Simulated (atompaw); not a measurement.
**PBE PAW (atompaw) dataset for B (Z = 5), non-relativistic all-electron reference.**

atompaw 4.2.0.5 was run on this input:

```
B 5
GGA-PBE loggrid 1500 logderivrange -3 5 201
2 2 0 0 0 0
2 0 1
2 1 2
0 0 0
c
v
v
1
3.00 2.95 2.70 1.65
y
0.95
n
y
5.1
n
custom polynom2 7 10 vanderbiltortho sinc
bessel
1.10
1.10
3.00
3.00
PWSCFOUT
UPFDX 0.0125d0 UPFXMIN -7.d0 UPFZMESH 5.d0
END
```

Command:

```bash
atompaw < B.input > B.log
```

The program printed (summary file):

```
[... start of the log left out ...]
   2  1      2.0000000E+00 -2.9832108E-01

 Total energy
   Total                    :      -48.76159278825444
   Valence                  :      -10.53794466125462

 PAW parameters:
       lmax =            1
         rc =    3.0197718083114879
        irc =         1050
   rc_shape =    2.9544959959283794
    rc_vloc =    2.7071946224080139
    rc_core =    1.6494973364193986
   Vloc: truncated form - Vps(r)=A.sin(qr)/r for r<rc
   Projector type: improved polynomial pseudization + Vanderbilt ortho.
   Sinc^2 compensation charge shape zeroed at   2.9545E+00

 Number of basis functions     4
 No.   n  nodes  l      Energy         Cp coeff         Occ
  1    2    1    0   -0.7287436E+00 -0.1597672E+03  0.1000000E+01
  2  999    2    0    0.9500000E+00 -0.2741531E+03  0.0000000E+00
  3    2    0    1   -0.2983211E+00 -0.4701601E+01  0.2000000E+01
  4  999    1    1    0.5100000E+01  0.8729460E+00  0.0000000E+00

 Eigenvalues of overlap operator (in the basis of projectors):
    1       -3.75644886E+06
    2        8.80922587E-01
    3        4.42017441E+00
    4        6.22557383E+01

The overlap operator has at least one negative eigenvalue!
It might be not positive definite...
Program is stopping.
This probably means that your projectors are too similar
or that your PAW basis is incomplete.
Advice: try to change your input parameters (f.i. : reference energies).
```

The run stopped because the overlap operator built from these waves and projectors is not positive definite.

The run took about 0.45 s on one core of a shared server CPU.
